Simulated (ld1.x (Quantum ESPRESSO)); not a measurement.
**Pseudopotential generation for gold (Au): ultrasoft, PBE, non-relativistic.**

```json
{
 "Element": "Au (Z = 79)",
 "Generator": "ld1.x (Quantum ESPRESSO) 7.5",
 "Type": "ultrasoft",
 "Functional": "PBE",
 "Relativity": "non-relativistic",
 "Frozen core": "[Xe]",
 "Valence charge": "25",
 "Reference configuration": "4f14 5d10 6s1 6p0",
 "Partial waves": "6s (bound): rcut 2.60, rcutus 3.05 bohr; 6s channel at 0.05 Ry: rcut 2.60, rcutus 3.05 bohr; 6p (bound, empty): rcut 3.00, rcutus 3.25 bohr; 6p channel at 2.1 Ry: rcut 3.00, rcutus 3.25 bohr; 5d (bound): rcut 1.05, rcutus 1.30 bohr; 5d channel at 1.45 Ry: rcut 1.05, rcutus 1.30 bohr; 4f (bound): rcut 0.80, rcutus 1.00 bohr; 4f channel at -6.2 Ry: rcut 0.80, rcutus 1.00 bohr",
 "Local potential": "all-electron potential smoothed inside 1.80 bohr (lloc = -2)",
 "Core correction": "Bessel-smoothed model core inside 0.50 bohr",
 "Augmentation charge": "built from norm-conserving waves at rcut, not smoothed further"
}
```

All-electron outer shells of the reference configuration (PBE, non-relativistic, ld1.x):

```csv
shell,level (eV),outermost node (bohr),outermost maximum (bohr)
4f,-94.40,–,0.37
5s,-84.49,0.53,0.93
5p,-54.25,0.54,0.99
5d,-8.07,0.56,1.20
6s,-4.12,1.24,2.70
6p,-0.82,1.38,3.93
```

Q: Does the generator finish with these settings?

A: Yes, a potential is produced and its reference levels are reproduced.

Q: Is the overlap operator S = 1 + Σ q|β⟩⟨β| positive definite (Bessel basis up to 400 Ry)?

A: No: its lowest eigenvalue is -0.118, in the p channel, so the generalised eigenproblem breaks down once the basis is large enough.

Its largest configuration-test error is -710 meV (4f14 5d7 6s0 6p0). 1 of 7 tests not solved or not reliable. Not counted: 4f13 5d10 6s1 6p0 (solver errors, printed error -6.1 eV).

The ghost test of this file was not conclusive. Its overlap operator is not positive definite in a basis up to 400 Ry (lowest eigenvalue p -0.12), so the file is unfit for use: the generalised eigenproblem breaks down once the basis is large enough, and its test numbers describe a broken file.

Run time: the calculation behind this took 1.7 s (wall time) on one thread (processor not recorded).
